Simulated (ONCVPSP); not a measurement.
# PBE ONCV dataset for sulfur (S), non-relativistic all-electron reference.

```json
{
  "Element": "S",
  "Generator": "ONCVPSP 4.0.1",
  "Type": "optimised norm-conserving Vanderbilt (ONCV)",
  "Functional": "PBE",
  "Relativity": "non-relativistic",
  "Frozen core": "[He]",
  "Valence charge": "14",
  "Reference configuration": "2s2 2p6 3s2 3p4",
  "Partial waves": "2s+3s: rc 0.80 bohr, ncon 4, nbas 7, qcut 14.8 1/bohr, 2 projectors; 2p+3p: rc 0.65 bohr, ncon 4, nbas 7, qcut 24.7 1/bohr, 2 projectors",
  "Local potential": "polynomial inside 0.55 bohr (lpopt 2, dvloc0 -1 Ha)",
  "Core correction": "Teter function, fcfact 3.75, rcfact 1.35"
}
```

What the tests gave:

```json
{
 "Cutoffs needed": "212 Ha and 243 Ha (the cutoffs (Ha) at which the residual kinetic energy of the hardest occupied pseudo-wave falls to 1 and 0.1 mHa per electron)",
 "Ghost test": "no bound ghost flagged; no localised positive-energy state flagged",
 "Largest excitation error": "+6.0 meV (all-electron minus pseudo) for 2s2 2p6 3s2 3p1, out of 4 test configurations",
 "rms error of d²Exc/dni dnj": "2.26 mHa without and 2.68 mHa with the model core"
}
```

Generation and tests took about 2.3 s on one core of a shared server CPU.
